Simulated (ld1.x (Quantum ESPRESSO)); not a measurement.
Scattering properties, TM potential for silver (Ag)

```
Element                 : silver (Ag)
Generator               : ld1.x (Quantum ESPRESSO) 7.5
Type                    : norm-conserving Troullier–Martins (Kleinman–Bylander form)
Functional              : PBE
Relativity              : scalar-relativistic
Frozen core             : [Ar] 3d10
Valence charge          : 19
Reference configuration : 4s2 4p6 4d8 5s0 5p0 (charge +3)
Partial waves           : 4s (bound): rc 0.95 bohr; 4p (bound): rc 1.20 bohr; 4d (bound): rc 1.30 bohr
Local potential         : all-electron potential smoothed inside 0.75 bohr (lloc = -1)
Core correction         : none
```

The phase is arctan(r·u′/u) with u = r·R(r), unwrapped; energies in Ry, scanned from -12 to 5 Ry. A pole is an energy at which the radial function vanishes at the test radius. The pseudo phase is shifted by a multiple of π to meet the all-electron one at the reference energy, and phase errors are pseudo minus all-electron; the curves can meet again beyond the range given. Levels narrower than the energy grid can be missing from the lists of poles.

**Question.** For each channel, where are the poles, and over which energies does the pseudopotential scatter like the atom?

**Answer.**

```csv
channel,radius (bohr),reference energy (Ry),"poles, all-electron","poles, pseudo",unbroken range about the reference energy with phases within 0.05 rad,phase error 1 Ry above the reference energy (rad)
s,1.39,-9.83,-8.05,-8.04,below 4.5,+0.000
p,1.39,-7.12,-4.68,-4.74,below 0.0,-0.001
d,1.39,-3.21,0.59,0.53,the whole range,-0.001
```

Note: ghost state, extra bound levels that the all-electron valence spectrum of the same l lacks: s at -298.8 eV. A true bound ghost makes a file unfit for plane-wave use.

Phases in the p channel:

```json
{"E (Ry)": "-12.00", "all-electron": "1.203", "pseudo": "1.201"}
{"E (Ry)": "-11.52", "all-electron": "1.172", "pseudo": "1.169"}
{"E (Ry)": "-11.04", "all-electron": "1.131", "pseudo": "1.128"}
{"E (Ry)": "-10.56", "all-electron": "1.076", "pseudo": "1.072"}
{"E (Ry)": "-10.08", "all-electron": "0.997", "pseudo": "0.992"}
{"E (Ry)": "-9.60", "all-electron": "0.875", "pseudo": "0.868"}
{"E (Ry)": "-9.12", "all-electron": "0.669", "pseudo": "0.661"}
{"E (Ry)": "-8.64", "all-electron": "0.300", "pseudo": "0.290"}
{"E (Ry)": "-8.16", "all-electron": "-0.273", "pseudo": "-0.280"}
{"E (Ry)": "-7.68", "all-electron": "-0.799", "pseudo": "-0.801"}
{"E (Ry)": "-7.20", "all-electron": "-1.112", "pseudo": "-1.112"}
{"E (Ry)": "-6.72", "all-electron": "-1.288", "pseudo": "-1.288"}
{"E (Ry)": "-6.24", "all-electron": "-1.396", "pseudo": "-1.397"}
{"E (Ry)": "-5.76", "all-electron": "-1.469", "pseudo": "-1.471"}
{"E (Ry)": "-5.28", "all-electron": "-1.522", "pseudo": "-1.524"}
{"E (Ry)": "-4.80", "all-electron": "-1.562", "pseudo": "-1.566"}
{"E (Ry)": "-4.32", "all-electron": "-1.595", "pseudo": "-1.600"}
{"E (Ry)": "-3.84", "all-electron": "-1.622", "pseudo": "-1.629"}
{"E (Ry)": "-3.36", "all-electron": "-1.646", "pseudo": "-1.655"}
{"E (Ry)": "-2.88", "all-electron": "-1.667", "pseudo": "-1.678"}
{"E (Ry)": "-2.40", "all-electron": "-1.687", "pseudo": "-1.701"}
{"E (Ry)": "-1.92", "all-electron": "-1.706", "pseudo": "-1.724"}
{"E (Ry)": "-1.44", "all-electron": "-1.724", "pseudo": "-1.746"}
{"E (Ry)": "-0.96", "all-electron": "-1.742", "pseudo": "-1.771"}
{"E (Ry)": "-0.48", "all-electron": "-1.760", "pseudo": "-1.798"}
{"E (Ry)": "0.00", "all-electron": "-1.779", "pseudo": "-1.829"}
{"E (Ry)": "0.48", "all-electron": "-1.799", "pseudo": "-1.866"}
{"E (Ry)": "0.96", "all-electron": "-1.820", "pseudo": "-1.913"}
{"E (Ry)": "1.44", "all-electron": "-1.843", "pseudo": "-1.976"}
{"E (Ry)": "1.92", "all-electron": "-1.869", "pseudo": "-2.070"}
{"E (Ry)": "2.40", "all-electron": "-1.898", "pseudo": "-2.223"}
{"E (Ry)": "2.88", "all-electron": "-1.932", "pseudo": "-2.512"}
{"E (Ry)": "3.36", "all-electron": "-1.971", "pseudo": "-3.089"}
{"E (Ry)": "3.84", "all-electron": "-2.018", "pseudo": "-3.802"}
{"E (Ry)": "4.32", "all-electron": "-2.076", "pseudo": "-4.222"}
{"E (Ry)": "4.80", "all-electron": "-2.148", "pseudo": "-4.432"}
```

Timing: the calculation behind this needed 2.3 s of wall time on one thread (processor not recorded).
